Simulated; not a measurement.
Consider the cleavage of the Si–Si bond: `[AlH2][SiH2][SiH2][SiH3]` + HCl → `[AlH2][SiH2][SiH2]Cl` + SiH₄.

Isolated molecules relaxed with PBE0-D4/def2-TZVP; ΔE leaves out vibrations. CCSD(T)/CBS adds triple-zeta CCSD(T) − MP2 to the extrapolated MP2 energy (def2 sets, frozen cores). This one scheme is used for every species. DFT in def2-TZVPP. Each species was taken in one conformer, which may not be the lowest. Close contacts that the SMILES don't draw, and that count in the energies: H···Al 2.01 Å in `[AlH2][SiH2][SiH2][SiH3]`; Cl···Al 2.53 Å in `[AlH2][SiH2][SiH2]Cl`.

```
                   species  ωB97X-V energy (Eh)
`[AlH2][SiH2][SiH2][SiH3]`          -1116.15125
                       HCl           -460.74877
    `[AlH2][SiH2][SiH2]Cl`          -1285.09721
                      SiH₄           -291.84038
```

Task: Work out ΔE.

Result: ΔE = (-1285.09721) + (-291.84038) − (-1116.15125) − (-460.74877) = -0.03757 Eh = -1.02 eV. CCSD(T)/CBS gives -1.00 eV.

Largest T1 diagnostic among the species: 0.014.

In def2-TZVPP, CCSD(T) changes the Hartree–Fock value by +0.28 eV (the triples alone add +0.03 eV) and MP2 changes it by +0.18 eV. The D4 term adds +0.06 eV with B3LYP and +0.04 eV with PBE0; it sums over pairs of atoms, weighted by their polarisabilities, and B3LYP, whose exchange is more repulsive, gets the larger term. At CCSD(T), def2-SVP lies −0.04 eV from the extrapolated value and def2-TZVPP +0.02 eV.

B3LYP here is the variant with VWN-RPA as its local correlation; programs differ in this.

Wall-clock times of runs on species here (2 to 13 atoms): CCSD(T)/def2-SVP single point (4 runs), 0.1 to 4 s each; wB97X-V/def2-TZVPP single point (4 runs), 0.6 to 14 s each; PBE0-D4/def2-TZVP relaxation (4 runs), 0.65 to 33 s each; PBE0-D4/def2-TZVP vibrational analysis (4 runs), 1.5 s to 4 min each. They ran on 2 to 4 threads of Arm Neoverse V1 or Arm Neoverse V2 (where recorded). Some hosts were shared, and the program was a development build.
